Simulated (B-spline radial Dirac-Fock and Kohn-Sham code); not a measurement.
Scattering functions of Hs⁷⁹⁺

System: the Hs⁷⁹⁺ ion, 1s2 2s2 2p6 3s2 3p6 3d10 4s1 (predicted ground configuration).

Input file task.json (cfg lists n, l and occupation; rrms is the nuclear radius in fm):

```json
{"items": [{
  "Z": 108,
  "q": 79,
  "cfg": [[1, 0, 2], [2, 0, 2], [2, 1, 6], [3, 0, 2], [3, 1, 6], [3, 2, 10], [4, 0, 1]],
  "A": 269,
  "rrms": 5.9666,
  "do": ["scatter"],
  "s": [0.0, 0.05, 0.1, 0.15, 0.2, 0.25, 0.3, 0.35, 0.4, 0.45, 0.5, 0.6, 0.7, 0.8, 0.9, 1.0, 1.1, 1.2, 1.4, 1.6, 1.8, 2.0, 2.5, 3.0, 3.5, 4.0, 5.0, 6.0],
  "pz": [0, 0.1, 0.14, 0.2, 0.29, 0.42, 0.6, 0.86, 1.2, 1.8, 2.5, 3.6, 5.2, 7.4, 11.0, 15.0, 22.0, 31.0, 45.0, 64.0, 91.0],
  "hv_scatter": [1000, 2000, 5000, 10000, 20000, 30000, 500000, 1000000]
}]}
```

Command: `python xray_run.py task.json out`

Calculated with a radial atomic solver, using Dirac-Fock orbitals of the configuration average with a finite nucleus. f₀ is the Fourier transform of the spherical electron density, S the Waller-Hartree incoherent function, and s = sin θ/λ.

| s (Å⁻¹) | f₀ | S |
| --- | --- | --- |
| 0 | 29.000 | 0.000 |
| 0.05 | 28.994 | 0.006 |
| 0.1 | 28.975 | 0.025 |
| 0.15 | 28.944 | 0.057 |
| 0.2 | 28.900 | 0.101 |
| 0.25 | 28.844 | 0.157 |
| 0.3 | 28.776 | 0.226 |
| 0.35 | 28.696 | 0.306 |
| 0.4 | 28.604 | 0.397 |
| 0.45 | 28.501 | 0.499 |
| 0.5 | 28.386 | 0.612 |
| 0.6 | 28.122 | 0.866 |
| 0.7 | 27.816 | 1.156 |
| 0.8 | 27.469 | 1.478 |
| 0.9 | 27.085 | 1.826 |
| 1 | 26.665 | 2.198 |
| 1.1 | 26.214 | 2.588 |
| 1.2 | 25.734 | 2.993 |
| 1.4 | 24.701 | 3.835 |
| 1.6 | 23.592 | 4.705 |
| 1.8 | 22.432 | 5.585 |
| 2 | 21.244 | 6.467 |
| 2.5 | 18.283 | 8.626 |
| 3 | 15.522 | 10.648 |
| 3.5 | 13.104 | 12.469 |
| 4 | 11.084 | 14.079 |
| 5 | 8.203 | 16.788 |
| 6 | 6.534 | 18.979 |

f₀ starts at the number of electrons, 29, and has fallen to half at s ≈ 3.21 Å⁻¹. The sum of ⟨r²⟩ over the electrons is 0.3392 bohr².
